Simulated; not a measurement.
Two structures of C2H7B2F3O, singlet, reached by relaxing down either side of one saddle point (PBE0-D4/def2-TZVP). Energies are electronic, without zero-point energy. Program: an electronic-structure code. Basis: def2-TZVPP and def2-QZVPP. Cores are frozen in the correlated methods. Extrapolation: Hartree–Fock as exp(−7.88 √X), correlation as X^−2.97. First:

```tsv
atom	x (Å)	y (Å)	z (Å)
B1	-0.2125	-0.1415	-0.1854
O2	0.9018	-0.4756	0.8313
C3	0.1145	-0.6604	-1.6245
C4	-1.6510	-0.1385	0.4409
B5	1.4545	0.9674	0.8313
F6	0.3920	1.4371	-0.1004
F7	1.3131	1.5231	2.0486
F8	2.6563	1.0446	0.2557
H9	0.5519	-0.6937	1.7029
H10	-0.1086	-1.7304	-1.6919
H11	-0.5006	-0.1586	-2.3754
H12	1.1643	-0.5248	-1.8944
H13	-2.3662	0.3473	-0.2269
H14	-2.0046	-1.1662	0.5798
H15	-1.7048	0.3702	1.4084
```

Second:

```
15
angstrom
B -0.6941 0.2480 -0.5798
O 1.3026 -0.4166 1.6564
C -0.0550 -0.4630 -1.8122
C -1.9260 -0.2669 0.2293
B 2.0829 0.6140 1.2667
F -0.1424 1.4173 -0.2056
F 2.1734 1.7356 1.9651
F 2.8162 0.4841 0.1797
H 0.8040 -0.2269 2.4549
H -0.4447 -1.4655 -1.9922
H -0.2467 0.1392 -2.7090
H 1.0329 -0.5142 -1.7107
H -2.7657 -0.4770 -0.4415
H -1.6755 -1.2288 0.6913
H -2.2619 0.4204 1.0076
```

**Question.** Which bonds change from the first to the second?

**Answer.** C₂H₇BO ([CH3][B]([CH3])[OH]) + BF₃ ([F][B]([F])[F]) → C₂H₆BF ([CH3][B]([CH3])[F]) + BHOF₂ ([OH][B]([F])[F]); dative contacts that become bonds: B1–F6, O2–B5; bonds broken: B1–O2, B5–F6.

**Question.** Give the saddle point's structure and its height above each. (An estimate is asked for; the value comes from the calculation.)

**Answer.** By the calculation: 19.7 kJ/mol above the first and 28.0 kJ/mol above the second (CCSD(T) at an estimated basis limit (MP2 extrapolated from triple and quadruple zeta, plus CCSD(T) − MP2 in triple zeta)).
B1  (-0.300, 0.096, -0.301)
O2  (0.950, -0.459, 0.948)
C3  (0.117, -0.613, -1.636)
C4  (-1.682, -0.148, 0.414)
B5  (1.631, 0.782, 0.986)
F6  (0.192, 1.437, -0.171)
F7  (1.510, 1.538, 2.063)
F8  (2.653, 0.938, 0.175)
H9  (0.461, -0.624, 1.762)
H10  (-0.067, -1.689, -1.606)
H11  (-0.483, -0.207, -2.458)
H12  (1.167, -0.448, -1.890)
H13  (-2.483, 0.241, -0.223)
H14  (-1.893, -1.211, 0.561)
H15  (-1.772, 0.367, 1.376)
(Å)

No T1 diagnostic of these runs exceeds 0.012.

Ligand swaps between two centres remove the fluorinated layer in thermal atomic layer etching, and scramble precursors in the gas phase.

Labels in which every atom is bracketed show which atoms are joined, not bond orders.

For scale, one of the runs: CCSD(T)/def2-TZVPP, 346 basis functions, launched by `dft run in.yaml --threads 4 --pin off --events-out ev --progress --plain --max-ram 41984MiB --backend cuda --devices 0, --max-vram 37GiB`. The run took 8.1 s on 4 CPU threads of an AMD EPYC 7R13 and a share of one NVIDIA H100 (shared host), with 0.88 GiB of host memory at its peak.
